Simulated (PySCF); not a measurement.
## Calculated NMR parameters of O=C(C(F)(F)F)[C@@]1(F)CO1

```
Formula                               : C4H2F4O2
SMILES                                : O=C(C(F)(F)F)[C@@]1(F)CO1
Point group of the computed structure : C1
Degrees of unsaturation               : 2
Carbon signals                        : 4
Proton signals                        : 2
```

Mapped SMILES: `[O:1]=[C:2]([C:3]([F:4])([F:5])[F:6])[C@@:7]1([F:8])[CH2:9][O:10]1`. Each H is labelled by its parent atom. Ha(C9) is pro-R; Hb(C9) is pro-S.

[PySCF: coordinates at the GFN2-xTB level; GIAO PBE0/pcSseg-1 shieldings; one averaged value for each set of equivalent atoms; gas phase; relativity neglected; a single conformation]

Referencing at the same level of theory: TMS for 1H (σref 31.72), 13C (σref 186.93); CFCl3 for 19F (σref 170.95); 17O (σref 336.08) against H2O.

| carbon | δC, type | δH (multiplicity) | HMBC from (2–3 bonds) | span of the C tensor (ppm) |
| --- | --- | --- | --- | --- |
| C2 | 194.6, C | – | Hb(C9), Ha(C9) | 180 |
| C3 | 124.8, C | – | – | 39 |
| C7 | 91.4, C | – | Hb(C9), Ha(C9) | 113 |
| C9 | 56.8, CH2 | Hb(C9) 3.27 (m); Ha(C9) 3.12 (m) | – | 79 |

Other nuclei:
```csv
atoms,nucleus,environment,δ (ppm),σ (ppm)
F4/F5/F6,19F,fluorine of a CF3 group,-92.0,262.9
F8,19F,fluorine on an sp3 carbon,-189.3,360.2
O1,17O,ketone oxygen,674.9,-338.8
O10,17O,ether oxygen,101.3,234.8
```

- Carbon types of the structure: 3 × C, 1 × CH2, which accounts for all hydrogens.
- δC 194.6: ketone carbonyl carbon; low-lying n→π* states of the double bond to the heteroatom give a large paramagnetic term (-258 ppm).
- δC 124.8: CF3 carbon; 3 electronegative neighbours deshield it.
- δC 91.4, 56.8: epoxide ring carbon.
- δH 3.27, 3.12: hydrogen on an epoxide ring carbon; its carbon carries O, an electronegative neighbour.

Splittings by 19F in the carbon and heteronuclear signals aren't shown, as no couplings were computed. Shifts are as computed. Against solution values, carbons near 30 ppm lie about +3 ppm off and those near 130 ppm about +5 ppm. Of 1211 compounds with measured shifts, 218 miss one by over three times the rms of a fit or turn the order of signals round; such compounds aren't used in these exercises. Unscaled 19F shifts against computed CFCl3 carry errors that often reach 10 to 50 ppm. Unscaled 17O shifts of doubly bonded oxygen tend to come out too high, by tens of ppm or more. Experimental scales use liquid or dissolved standards, which lie at an offset from isolated H2O (liquid H2O: subtract about 36 ppm). No couplings were computed; multiplicities are counted from neighbouring protons, with m where these are inequivalent, close in shift, in a saturated or five-membered ring or joined by F or P, and br s for small geminal =CH2 splittings.

Time and hardware: the PBE0/pcSseg-1 NMR shielding run behind this (12 atoms in its input) took 37 s on one thread (processor not recorded).
